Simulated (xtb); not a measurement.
CCl2F, charge +1, triplet, geometry from GFN2-xTB of the parent state (a state made from the parent by changing its charge; the spin is typed, not shown lowest); GFN0-xTB in xtb.

xtb was given this input:
```
$ xtb mol.xyz --gfn 0 --chrg 1 --uhf 2 --json

# file mol.xyz
4

F     -0.04346639     1.56731242    -0.01240176
C     -0.00758804     0.27360984    -0.00216501
Cl     1.47322308    -0.42239037     0.03775658
Cl    -1.44753333    -0.50393144    -0.03042682
```

Predict the main parts of the log of this xtb run.


```
   ID    Z sym.   atoms
    1    9 F      1
    2    6 C      2
    3   17 Cl     3, 4

           -------------------------------------------------
          |                Calculation Setup                |
           -------------------------------------------------

           -------------------------------------------------
          |                 G F N 0 - x T B                 |
           -------------------------------------------------

          ...................................................
          :                      SETUP                      :
          :.................................................:
          :  # basis functions                  28          :
          :  # atomic orbitals                  26          :
          :  # shells                           10          :
          :  # electrons                        24          :
          :  electronic temp.          300.0000000     K    :
          :  accuracy                    1.0000000          :
          :  -> integral cutoff          0.2500000E+02      :
          :  -> integral neglect         0.1000000E-07      :
          ...................................................

         :::::::::::::::::::::::::::::::::::::::::::::::::::::
         ::                     SUMMARY                     ::
         :::::::::::::::::::::::::::::::::::::::::::::::::::::
         :: total energy             -12.581903031256 Eh    ::
         :: gradient norm              0.032116423529 Eh/a0 ::
         :: HOMO-LUMO gap              2.388692106657 eV    ::
         ::.................................................::
         :: H0 energy                -14.092576953320 Eh    ::
         :: repulsion energy           0.046741178922 Eh    ::
         :: electrostat energy         1.476655946575 Eh    ::
         :: -> Gsolv                   0.000000000000 Eh    ::
         ::    -> Gsasa                0.000000000000 Eh    ::
         ::    -> Gshift               0.000000000000 Eh    ::
         :: dispersion energy         -0.000828410987 Eh    ::
         :: short-range corr.         -0.011894792445 Eh    ::
         :: add. restraining           0.000000000000 Eh    ::
         :: total charge               1.000000000000 e     ::
         :::::::::::::::::::::::::::::::::::::::::::::::::::::

           -------------------------------------------------
          |                Property Printout                |
           -------------------------------------------------

    * Orbital Energies and Occupations

         #    Occupation            Energy/Eh            Energy/eV
      -------------------------------------------------------------
         1        2.0000           -0.9698480             -26.3909
         2        2.0000           -0.9683208             -26.3494
         3        2.0000           -0.8283071             -22.5394
         4        2.0000           -0.5848200             -15.9138
         5        2.0000           -0.5327176             -14.4960
         6        2.0000           -0.5092379             -13.8571
         7        2.0000           -0.4935729             -13.4308
         8        2.0000           -0.4530592             -12.3284
         9        1.9998           -0.4477136             -12.1829
        10        1.9980           -0.4454395             -12.1210
        11        1.9936           -0.4443397             -12.0911
        12        1.0086           -0.4350438             -11.8381
        13        1.0000           -0.3027640              -8.2386 (HOMO)
        14                         -0.2149812              -5.8499 (LUMO)
        15                         -0.1644649              -4.4753
        16                         -0.0908821              -2.4730
        17                         -0.0661116              -1.7990
        18                         -0.0655605              -1.7840
        19                         -0.0648507              -1.7647
        20                         -0.0642916              -1.7495
        21                         -0.0617336              -1.6799
        22                         -0.0550204              -1.4972
        23                          0.0148684               0.4046
        24                          0.1843843               5.0174
       ...                                ...                  ...
        26                          0.4227990              11.5049
      -------------------------------------------------------------
                  HL-Gap            0.0877828 Eh            2.3887 eV
             Fermi-level            0.0000000 Eh            0.0000 eV

     #   Z          covCN         q      C6AA      α(0)
     1   9 F        0.878    -0.116    10.451     3.723
     2   6 C        2.571     0.689    17.251     6.768
     3  17 Cl       1.065     0.214    91.215    14.600
     4  17 Cl       1.065     0.214    91.215    14.600

 Mol. C6AA /au·bohr⁶  :        695.581297
 Mol. C8AA /au·bohr⁸  :      25153.852823
 Mol. α(0) /au        :         39.691491

Wiberg/Mayer (AO) data.
largest (>0.10) Wiberg bond orders for each atom

 ---------------------------------------------------------------------------
     #   Z sym  total        # sym  WBO       # sym  WBO       # sym  WBO
 ---------------------------------------------------------------------------
     1   9 F    1.377 --     2 C    1.061     4 Cl   0.158     3 Cl   0.158
     2   6 C    3.432 --     3 Cl   1.185     4 Cl   1.185     1 F    1.061
     3  17 Cl   1.468 --     2 C    1.185     1 F    0.158     4 Cl   0.124
     4  17 Cl   1.468 --     2 C    1.185     1 F    0.158     3 Cl   0.124
 ---------------------------------------------------------------------------

Topologies differ in total number of bonds
Writing topology from bond orders to xtbtopo.mol

 dipole moment from electron density (au)
     X       Y       Z
  -0.0597   2.1513  -0.0170  total (Debye):    5.470

           -------------------------------------------------
          | TOTAL ENERGY              -12.581903031256 Eh   |
          | GRADIENT NORM               0.032116423529 Eh/α |
          | HOMO-LUMO GAP               2.388692106657 eV   |
           -------------------------------------------------

normal termination of xtb
```
